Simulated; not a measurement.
Values are calculated unless marked as measured or tabulated.
All-electron atom: Th LXXIX in [Ne] 3s2.

Level of theory: scalar-relativistic Kohn-Sham, LDA (Slater exchange, VWN5 correlation), spin-polarised, spherical densities, finite nucleus; Fermi nuclear charge, rms radius 5.7848 fm (a radial shooting solver on a logarithmic mesh with Libxc functionals).

Energy parts (eV):
total: -490443.53
kinetic: 600870.93
electron-nucleus: -1119542.11
Hartree: 32983.30
exchange-correlation: -4755.64

Orbitals (lengths in bohr, moments of r in powers of bohr; r(max) is where P^2 peaks; r(90%) holds 90 % of the orbital's charge):
orbital  occ.  eigenvalue (eV)  r(90%)    r(max)      <r>
1s          2        -117475.1  0.0260  0.008458  0.01410
2s          2        -27629.91  0.0912   0.04968  0.05857
2p          6        -24367.09  0.0880   0.04204  0.05400
3s          2        -11310.08   0.206    0.1344   0.1415

The highest occupied level is 3s at -11310.1 eV. For comparison, the ionisation energy in NIST's Atomic Spectra Database is 11340 eV (theoretical). In exact Kohn-Sham theory the highest level is minus the ionisation energy, but local and semilocal functionals leave it too shallow, through self-interaction and a potential that decays too fast; potentials with the right tail come closer. The density falls to 0.001 e/bohr^3 at r = 0.42 bohr. The electron density at the nucleus is 5.7e+06 e/bohr^3 (large components only).

Beside tabulated values, note that scalar-relativistic runs lack spin-orbit coupling.

The run behind this took 0.09 s of wall time on one thread (processor not recorded).
